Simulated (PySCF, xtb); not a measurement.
Te(I)(iPr) (C₃H₇ITe), SMILES I[Te]C(C)C. The values are those of a single conformer.

Harmonic wavenumbers (cm⁻¹) from GFN2-xTB (xtb 6.7.1) at its own minimum, in rising order: 41, 81, 217, 229, 242, 266, 271, 399, 526, 937, 947, 987, 1041, 1145, 1164, 1227, 1310, 1419, 1430, 1488, 1499, 1503, 1511, 2950, 2997, 3003, 3005, 3011, 3017, 3021.

Q: What does PBE-D3(BJ)/def2-SVP (PySCF) give at its own minimum? (The exact figures need the calculation; the answer reports its results.)

A: 42, 77, 190, 222, 239, 252, 273, 381, 477, 872, 899, 927, 975, 1106, 1120, 1162, 1290, 1336, 1347, 1402, 1406, 1417, 1426, 2953, 2956, 3022, 3037, 3041, 3059, 3070. Paired by order, the mean absolute difference is 42 cm⁻¹ and the zero-point energies are 58.4 and 57.1 kcal/mol.
